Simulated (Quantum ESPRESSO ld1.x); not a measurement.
ld1.x (Quantum ESPRESSO 7.5) input

```
 &input
    atom='Fm',
    iswitch=1,
    rel=2,
    dft='PBESOL',
    config='[Ar] 3d9 4s0 4p0',
    rel_dist='average',
    verbosity='high',
    lsmall=.true.,
    prefix='ld1',
    max_out_wfc=37,
    file_charge='ld1.rho',
 /
```

Command: `OMP_NUM_THREADS=1 ld1.x < ld1.in > ld1.out`

Output (excerpt):

```
     Program LD1 v.7.5 starts

     --------------------------- All-electron run ----------------------------

     dirac relativistic calculation

     atomic number is100.00
     dft =PBESOL   lsd =0 sic =0 latt =0  beta=0.20 tr2=1.0E-14
     Exchange-correlation= PBESOL
                           (   1   4  10   8   0   0   0)
     mesh =2153 r(mesh) = 100.56757 a.u. xmin = -8.00 dx = 0.00800
     1 Ry =  13.60569312 eV, c = 137.03599908

     n l j   nl                  e(Ry)          e(Ha)          e(eV)
     Spin orbit split results
     1 0 0.5 1S 1( 2.00)  -10867.427912199   -5433.713956099-147858.8892096
     2 0 0.5 2S 1( 2.00)   -2403.034453704   -1201.517226852 -32694.9493411
     2 1 0.5 2P 1( 2.00)   -2337.412359421   -1168.706179711 -31802.1152642
     2 1 1.5 2P 1( 4.00)   -1904.034700199    -952.017350100 -25905.7118264
     3 0 0.5 3S 1( 2.00)    -880.291625911    -440.145812956 -11976.9777209
     3 1 0.5 3P 1( 2.00)    -852.261462437    -426.130731219 -11595.6079185
     3 1 1.5 3P 1( 4.00)    -744.237555925    -372.118777963 -10125.8677965
     3 2 1.5 3D 1( 3.60)    -704.520807478    -352.260403739  -9585.4939053
     3 2 2.5 3D 1( 5.40)    -683.215734342    -341.607867171  -9295.6236183
     4 0 0.5 4S 1( 0.00)    -444.792476843    -222.396238422  -6051.7099433
     4 1 0.5 4P 1( 0.00)    -432.545291343    -216.272645671  -5885.0784958
     4 1 1.5 4P 1( 0.00)    -392.974206592    -196.487103296  -5346.6864601
     Averaged results
     1 0     1S 1( 2.00)  -10867.427912199   -5433.713956099-147858.8892096
     2 0     2S 1( 2.00)   -2403.034453704   -1201.517226852 -32694.9493411
     2 1     2P 1( 6.00)   -2048.493919940   -1024.246959970 -27871.1796390
     3 0     3S 1( 2.00)    -880.291625911    -440.145812956 -11976.9777209
     3 1     3P 1( 6.00)    -780.245524763    -390.122762381 -10615.7811705
     3 2     3D 1( 9.00)    -691.737763596    -345.868881798  -9411.5717331
     4 0     4S 1( 0.00)    -444.792476843    -222.396238422  -6051.7099433
     4 1     4P 1( 0.00)    -406.164568176    -203.082284088  -5526.1504720

     final scf error:  1.1E-16 reached in  19 iterations

     Etot =  -59107.096527 Ry,  -29553.548264 Ha, -804193.016738 eV

     Ekin =   79096.708963 Ry,   39548.354481 Ha, 1076165.549187 eV
     Encl = -145332.404554 Ry,  -72666.202277 Ha,-1977348.097184 eV
     Eh   =    7824.721374 Ry,    3912.360687 Ha,  106460.757781 eV
     Exc  =    -696.122310 Ry,    -348.061155 Ha,   -9471.226522 eV
```

Run on one thread of a shared host, so times are rough (Intel(R) Xeon(R) Processor @ 2.60GHz): 0.58 s of CPU time, 0.6 s wall, 19 iterations on 2153 mesh points.
